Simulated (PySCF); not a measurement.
B(H)2(NHiPr), SMILES BNC(C)C (C3H10BN), singlet (GFN2-xTB optimised geometry):

```
15

B     -1.603    -0.506     0.000
H     -2.168    -1.533     0.000
H     -2.175     0.517     0.000
N     -0.228    -0.506     0.000
C      0.665     0.634     0.001
C      1.534     0.630     1.261
C      1.539     0.626    -1.256
H      0.288    -1.376     0.000
H      0.042     1.533    -0.002
H      2.169     1.511     1.287
H      0.905     0.626     2.149
H      2.168    -0.255     1.282
H      2.175     1.507    -1.281
H      2.173    -0.259    -1.272
H      0.915     0.621    -2.147
```

Calculation: CAM-B3LYP/def2-TZVP (PySCF 2.14.0).

### Question
What are the frontier orbital energies and the dipole moment?

### Answer
HOMO-2 -11.13 eV, HOMO-1 -10.31 eV, HOMO -9.19 eV, LUMO 1.32 eV, LUMO+1 1.71 eV; dipole moment 2.06 D.

On the same geometry PBE/def2-TZVP (PySCF 2.14.0) gives HOMO-2 -8.28 eV, HOMO-1 -7.37 eV, HOMO -6.54 eV, LUMO -0.62 eV, LUMO+1 0.17 eV; dipole moment 2.23 D.

Meta-Löwdin charges at CAM-B3LYP/def2-TZVP: B1 -0.09, H2 0.00, H3 -0.01, N4 -0.27, C5 0.06, C6 -0.34, C7 -0.34, H8 0.22, H9 0.11, H10 0.11, H11 0.12, H12 0.10, H13 0.11, H14 0.10, H15 0.12.
